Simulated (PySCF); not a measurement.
Compound: C3H5N2PS.
Atom-mapped SMILES: `[CH3:1][S:2][c:3]1[nH:4][n:5][cH:6][p:7]1`

NICS = −σ at a ghost point: NICS(0) at the centroid of the ring atoms, NICS(1) 1 Å to either side along the normal of their mean plane, zz for the tensor component along that normal. Level: GIAO PBE0/pcSseg-1 (PySCF, non-relativistic, gas phase) on the GFN2-xTB geometry, one conformer.

Ring bond lengths (Å), with Mayer bond orders in brackets: C3–N4 1.350 (1.17), N4–N5 1.322 (1.18), N5–C6 1.303 (1.59), C6–P7 1.760 (1.21), P7–C3 1.744 (1.28).

**Question.** Give the NICS values of each ring in ppm.

**Answer.** 
| ring | type | NICS(0) | NICS(1), two faces | NICS(1)zz, two faces | rms pucker (Å) | centre to ring atoms, mean (Å) |
| --- | --- | --- | --- | --- | --- | --- |
| C3–N4–N5–C6–P7 | 5-membered ring with 2 N and P; formal bonds all aromatic | -12.3 | -11.9 / -11.9 | -28.3 / -28.3 | 0.00 | 1.26 |

**Question.** What can be read from them?

**Answer.** 
- C3–N4–N5–C6–P7: mean NICS(1)zz -28.3 ppm, shielded.

**Question.** What does the geometric index give? HOMA = 1 − mean of α(R − Ropt)² over the ring bonds, with Krygowski's 1993 parameters (CN: Ropt 1.334 Å, α 93.52 Å⁻²; CP: Ropt 1.698 Å, α 118.91 Å⁻²; NN: Ropt 1.309 Å, α 130.33 Å⁻²).

**Answer.** 
- C3–N4–N5–C6–P7: HOMA 0.83; the largest term is that of C6–P7, α(R − Ropt)² = 0.46.

**Question.** List the ring angles and the Hirshfeld charges of the ring atoms.

**Answer.** 
- C3–N4–N5–C6–P7: C3 111.4° (-0.041 e), N4 116.7° (-0.017 e), N5 110.1° (-0.140 e), C6 116.5° (-0.077 e), P7 85.4° (-0.002 e); sum 540.0° against 540° for a flat convex ring.

**Question.** What are the shieldings of the ring atoms and their hydrogens in the same run (means over atoms taken as equivalent)?

**Answer.** 
```json
{"atoms": "C3", "environment": "substituted aromatic carbon", "σ isotropic (ppm)": "2.2"}
{"atoms": "N4", "environment": "pyrrole-type nitrogen", "σ isotropic (ppm)": "37.7"}
{"atoms": "N5", "environment": "pyridine-type nitrogen", "σ isotropic (ppm)": "-104.6"}
{"atoms": "C6", "environment": "aromatic CH next to a ring nitrogen", "σ isotropic (ppm)": "21.5"}
{"atoms": "P7", "environment": "phosphorus bonded to 2 C", "σ isotropic (ppm)": "233.5"}
{"atoms": "H on N4", "environment": "N–H hydrogen", "σ isotropic (ppm)": "21.77"}
{"atoms": "H on C6", "environment": "aromatic hydrogen", "σ isotropic (ppm)": "23.04"}
```

Shape of the structure used: `[CH3:1][S:2][c:3]1[nH:4][n:5][cH:6][p:7]1`: C1–S2–C3–N4 180°.

Cost: the PBE0/pcSseg-1 NMR shielding run behind this (12 atoms in its input) needed 51 s on one thread (processor not recorded).
